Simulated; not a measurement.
Species: Am LXXVIII. Configuration: [Ar]. Method: scalar-relativistic Kohn-Sham, PBE, spin-unpolarised, spherical densities, finite nucleus; Fermi nuclear charge, rms radius 5.9048 fm; computed with a radial shooting solver on a logarithmic mesh with Libxc functionals.

Radial electron density D(r) = 4 pi r^2 rho(r):

r (bohr),D(r) (e/bohr)
0.001717,49.51
0.002131,62.42
0.002624,76.60
0.003256,92.53
0.004042,108.5
0.005016,122.9
0.006176,133.2
0.007665,138.1
0.009513,136.2
0.01181,129.2
0.01454,121.9
0.01804,120.7
0.02239,131.6
0.02779,152.8
0.03421,170.7
0.04246,168.4
0.0527,136.7
0.06489,94.02
0.08053,67.83
0.09995,71.23
0.124,78.32
0.1527,62.52
0.1895,31.00
0.2352,8.783
0.292,1.285
0.3595,0.09530
0.4461,0.002478

D(r) has 3 maxima, at r = 0.00804, 0.0377, 0.121 bohr, and minima at 0.0167, 0.0865 bohr, inside which lie 1.85, 10.39 electrons.

Time and hardware: the calculation behind this took 0.04 s of wall time on one thread (processor not recorded).
